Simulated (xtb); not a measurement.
Relaxation of [Cu(NH3)4]2+ (intended: bonds 4 Cu–N, 12 H–N; torsions set: N2-Cu1-N6-H7 = 60 deg, N2-Cu1-N14-H15 = 120 deg). Method: GFN2-xTB in xtb.

```bash
xtb start.xyz --gfn 2 --chrg 2 --uhf 1 --ohess vtight --cycles 600 --iterations 500
```

```xyz
17

Cu    -0.024533    -0.000381    -0.019970
N     -1.513046    -0.621903     1.266352
H     -2.413894    -0.169399     1.106772
H     -1.261888    -0.425074     2.236844
H     -1.681751    -1.626823     1.189356
N      1.247260    -1.417758     0.788217
H      0.911652    -2.375886     0.689648
H      1.386203    -1.266128     1.787840
H      2.165683    -1.391335     0.345978
N      1.526699     0.612100    -1.242854
H      1.799266    -0.127738    -1.891580
H      2.352968     0.862704    -0.698249
H      1.305470     1.429781    -1.811180
N     -1.275187     1.432160    -0.821435
H     -0.918970     2.380981    -0.711514
H     -2.202388     1.434756    -0.393839
H     -1.403362     1.269843    -1.820806
```

Output:

```
   -------------------------------------------------
          |                Calculation Setup                |
           -------------------------------------------------

          program call               : xtb start.xyz --gfn 2 --chrg 2 --uhf 1 --ohess vtight --cycles 600 --iterations 500
          coordinate file            : start.xyz


molecular fragmentation (1/2 indicates fragments):
11111111111112222
# atoms in fragment 1/2:    13     4
 fragment masses (1/2) :      114.64       17.03
CMA distance (Bohr)    :   4.649
constraining FC (au)   :  0.0500

           -------------------------------------------------
          |                 G F N 2 - x T B                 |
           -------------------------------------------------

        Reference                      10.1021/acs.jctc.8b01176
      * Hamiltonian:
        H0-scaling (s, p, d)           1.850000    2.230000    2.230000
        zeta-weighting                 0.500000
      * Dispersion:
        s8                             2.700000
        a1                             0.520000
        a2                             5.000000
        s9                             5.000000
      * Repulsion:
        kExp                           1.500000    1.000000
        rExp                           1.000000
      * Coulomb:
        alpha                          2.000000
        third order                    shell-resolved
        anisotropic                    true
        a3                             3.000000
        a5                             4.000000
        cn-shift                       1.200000
        cn-exp                         4.000000
        max-rad                        5.000000


          ...................................................
          :                      SETUP                      :
          :.................................................:
          :  # basis functions                  38          :
          :  # atomic orbitals                  37          :
          :  # shells                           23          :
          :  # electrons                        41          :
          :  max. iterations                   500          :
          :  Hamiltonian                  GFN2-xTB          :
          :  restarted?                      false          :
          :  GBSA solvation                  false          :
          :  PC potential                    false          :
          :  electronic temp.          300.0000000     K    :
          :  accuracy                    1.0000000          :
          :  -> integral cutoff          0.2500000E+02      :
          :  -> integral neglect         0.1000000E-07      :
          :  -> SCF convergence          0.1000000E-05 Eh   :
          :  -> wf. convergence          0.1000000E-03 e    :
          :  Broyden damping             0.4000000          :
          :  net charge                          2          :
          :  unpaired electrons                  1          :
          ...................................................

 iter      E             dE          RMSdq      gap      omega  full diag
   1    -20.8824803 -0.208825E+02  0.459E+00    8.16       0.0  T
   2    -20.9554110 -0.729307E-01  0.192E+00    8.16       1.0  T
   3    -20.9572079 -0.179690E-02  0.103E+00    8.25       1.0  T
   4    -20.9574774 -0.269478E-03  0.291E-01    8.19       1.0  T
   5    -20.9575381 -0.607264E-04  0.120E-01    8.15       1.0  T
   6    -20.9575448 -0.663766E-05  0.148E-02    8.14       1.6  T
   7    -20.9575451 -0.355932E-06  0.726E-03    8.15       3.3  T
   8    -20.9575451 -0.134421E-07  0.214E-03    8.15      11.3  T
   9    -20.9575451 -0.911333E-08  0.996E-04    8.14      24.3  T
  10    -20.9575451 -0.821878E-09  0.381E-04    8.14      63.7  T

   *** convergence criteria satisfied after 10 iterations ***

         #    Occupation            Energy/Eh            Energy/eV
      -------------------------------------------------------------
         1        2.0000           -0.9731237             -26.4800
       ...           ...                  ...                  ...
        15        2.0000           -0.7880410             -21.4437
        16        2.0000           -0.7872993             -21.4235
        17        2.0000           -0.7641484             -20.7935
        18        2.0000           -0.7514096             -20.4469
        19        2.0000           -0.7512889             -20.4436
        20        2.0000           -0.7400564             -20.1380
        21        1.0000           -0.6963593             -18.9489 (HOMO)
        22                         -0.3970375             -10.8039 (LUMO)
        23                         -0.3510728              -9.5532
        24                         -0.2960781              -8.0567
        25                         -0.2892636              -7.8713
        26                         -0.2323006              -6.3212
[...]
     2   7 N        5   1 H                                       1.0202881
     6   7 N        7   1 H                                       1.0209959
     6   7 N        8   1 H                                       1.0206114
     6   7 N        9   1 H                                       1.0202662
    10   7 N       11   1 H                                       1.0206040
    10   7 N       12   1 H                                       1.0209772
    10   7 N       13   1 H                                       1.0202498 (min)
    14   7 N       15   1 H                                       1.0206203
    14   7 N       16   1 H                                       1.0202601
    14   7 N       17   1 H                                       1.0209900

 * 1 distinct bonds (by element types)

   Z      Z             #   av. dist./Å        max./Å        min./Å
   1 H    7 N          12     1.0206267     1.0210198     1.0202498

           -------------------------------------------------
          |               Frequency Printout                |
           -------------------------------------------------
 projected vibrational frequencies (cm⁻¹)
eigval :       -0.00    -0.00    -0.00     0.00     0.00     0.00
eigval :      -33.87    54.87   101.13   101.44   128.77   155.42
eigval :      170.74   171.59   171.99   189.20   363.41   380.47
eigval :      381.06   569.13   569.97   570.13   575.26   595.90
Refinement of some symmetry elements was terminated before convergence was reached.
Some symmetry elements may remain unidentified.
Molecule has the following symmetry elements: (C2) (S4)
It seems to be the S4 point group
eigval :      613.80   613.82   632.65  1260.41  1272.94  1273.03
eigval :     1301.49  1473.72  1478.27  1478.53  1479.10  1481.71
eigval :     1489.22  1489.37  1500.43  3357.78  3367.09  3367.13
eigval :     3368.99  3372.10  3372.63  3372.94  3373.12  3377.39
eigval :     3382.19  3382.28  3383.75
 reduced masses (amu)
   1: 27.42   2: 15.40   3: 30.21   4: 13.30   5: 33.67   6: 21.95   7:  4.27   8:  7.26
   9:  3.13  10:  3.16  11:  9.32  12: 29.24  13: 14.61  14: 20.48  15: 18.06  16:  9.30
  17: 11.85  18: 25.98  19: 25.99  20:  2.44  21:  2.42  22:  2.42  23:  2.75  24:  1.77
  25:  3.58  26:  3.58  27:  4.14  28:  3.02  29:  2.93  30:  2.93  31:  2.85  32:  1.79
  33:  1.77  34:  1.77  35:  1.77  36:  1.76  37:  1.76  38:  1.76  39:  1.74  40:  1.43
  41:  1.80  42:  1.80  43:  1.86  44:  2.03  45:  2.02  46:  1.99  47:  2.01  48:  1.91
  49:  1.57  50:  1.57  51:  1.47
 IR intensities (km·mol⁻¹)
   1: 19.08   2:  5.46   3: 22.26   4:  2.96   5: 26.09   6: 12.89   7:  0.00   8:  0.00
   9:  2.01  10:  2.02  11:  9.45  12: 21.22  13:  2.48  14:  6.51  15:  4.76  16:  0.14
  17:  0.00  18:  7.25  19:  7.16  20:  0.00  21:  0.18  22:  0.15  23:  0.00  24:  0.10
  25: 93.57  26: 94.15  27:258.84  28:  0.07  29:334.56  30:336.40  31:  0.01  32:  0.28
  33:120.56  34:120.24  35:296.90  36:  0.14  37:  2.64  38:  2.28  39:  0.00  40: 22.92
  41: 39.51  42: 40.36  43:  0.22  44:  6.66  45: 67.86  46: 55.30  47: 65.07  48:130.79
  49:160.18  50:159.27  51:  1.19
 Raman intensities (Ä⁴*amu⁻¹)
   1:  0.00   2:  0.00   3:  0.00   4:  0.00   5:  0.00   6:  0.00   7:  0.00   8:  0.00
   9:  0.00  10:  0.00  11:  0.00  12:  0.00  13:  0.00  14:  0.00  15:  0.00  16:  0.00
  17:  0.00  18:  0.00  19:  0.00  20:  0.00  21:  0.00  22:  0.00  23:  0.00  24:  0.00
  25:  0.00  26:  0.00  27:  0.00  28:  0.00  29:  0.00  30:  0.00  31:  0.00  32:  0.00
  33:  0.00  34:  0.00  35:  0.00  36:  0.00  37:  0.00  38:  0.00  39:  0.00  40:  0.00
  41:  0.00  42:  0.00  43:  0.00  44:  0.00  45:  0.00  46:  0.00  47:  0.00  48:  0.00
  49:  0.00  50:  0.00  51:  0.00
 output can be read by thermo (or use thermo option).
 writing <g98.out> molden fake output.
 recommended (thermochemical) frequency scaling factor: 1.0
           -------------------------------------------------
          |             Thermodynamic Functions             |
           -------------------------------------------------

S4  symmetry found (for desy threshold:  0.10E+00) used in thermo

          ...................................................
          :                      SETUP                      :
          :.................................................:
          :  # frequencies                          44      :
          :  # imaginary freq.                       1      :
          :  linear?                             false      :
          :  only rotor calc.                    false      :
          :  symmetry                               S4      :
          :  rotational number                       2      :
          :  scaling factor                  1.0000000      :
          :  rotor cutoff                   50.0000000 cm⁻¹ :
          :  imag. cutoff                  -20.0000000 cm⁻¹ :
          :.................................................:

    mode    ω/cm⁻¹     T·S(HO)/kcal·mol⁻¹    T·S(FR)/kcal·mol⁻¹   T·S(vib)
   ------------------------------------------------------------------------
       1     54.87    -1.38154 ( 59.19%)    -1.02860 ( 40.81%)    -1.23749
       2    101.13    -1.02336 ( 94.36%)    -0.84765 (  5.64%)    -1.01346
       3    101.44    -1.02162 ( 94.43%)    -0.84676 (  5.57%)    -1.01187
       4    128.77    -0.88383 ( 97.78%)    -0.77613 (  2.22%)    -0.88143
       5    155.42    -0.77661 ( 98.94%)    -0.72043 (  1.06%)    -0.77602
       6    170.74    -0.72372 ( 99.27%)    -0.69260 (  0.73%)    -0.72349
       7    171.59    -0.72093 ( 99.28%)    -0.69113 (  0.72%)    -0.72072
       8    171.99    -0.71963 ( 99.29%)    -0.69044 (  0.71%)    -0.71942
       9    189.20    -0.66655 ( 99.51%)    -0.66219 (  0.49%)    -0.66653
   ------------------------------------------------------------------------

   temp. (K)  partition function   enthalpy   heat capacity  entropy
                                   cal/mol     cal/K/mol   cal/K/mol   J/K/mol
 298.15  VIB  0.308E+04             5280.002     30.848     33.113
         ROT  0.112E+06              888.752      2.981     26.079
         INT  0.344E+09             6168.754     33.829     59.191
         TR   0.146E+28             1481.254      4.968     40.520
         TOT                        7650.0078    38.7971    99.7111   417.1913

       T/K    H(0)-H(T)+PV         H(T)/Eh          T*S/Eh         G(T)/Eh
   ------------------------------------------------------------------------
    298.15    0.121911E-01    0.159284E+00    0.473760E-01    0.111908E+00
   ------------------------------------------------------------------------

         :::::::::::::::::::::::::::::::::::::::::::::::::::::
         ::                  THERMODYNAMIC                  ::
         :::::::::::::::::::::::::::::::::::::::::::::::::::::
         :: total free energy         -20.634181564839 Eh   ::
         ::.................................................::
         :: total energy              -20.746089647745 Eh   ::
         :: zero point energy           0.147092992321 Eh   ::
         :: G(RRHO) w/o ZPVE           -0.035184909416 Eh   ::
         :: G(RRHO) contrib.            0.111908082906 Eh   ::
         :::::::::::::::::::::::::::::::::::::::::::::::::::::
imag cut-off (cm-1) :    5.00
 found            1  significant imaginary frequency
 writing imag mode distorted coords to xtbhess.xyz
 for further optimization.

optimized geometry written to: xtbopt.xyz


           -------------------------------------------------
          | TOTAL ENERGY              -20.746089647745 Eh   |
          | TOTAL ENTHALPY            -20.586805591942 Eh   |
          | TOTAL FREE ENERGY         -20.634181564839 Eh   |
          | GRADIENT NORM               0.000305278995 Eh/α |
          | HOMO-LUMO GAP               8.175447928669 eV   |
           -------------------------------------------------
```

xtb reports convergence (final gradient norm 0.00031 Eh/bohr), but the S4 structure has one small imaginary frequency, 34i cm⁻¹, mainly rotation of the NH3 ligands: by this Hessian it is a shallow saddle point, not a minimum.
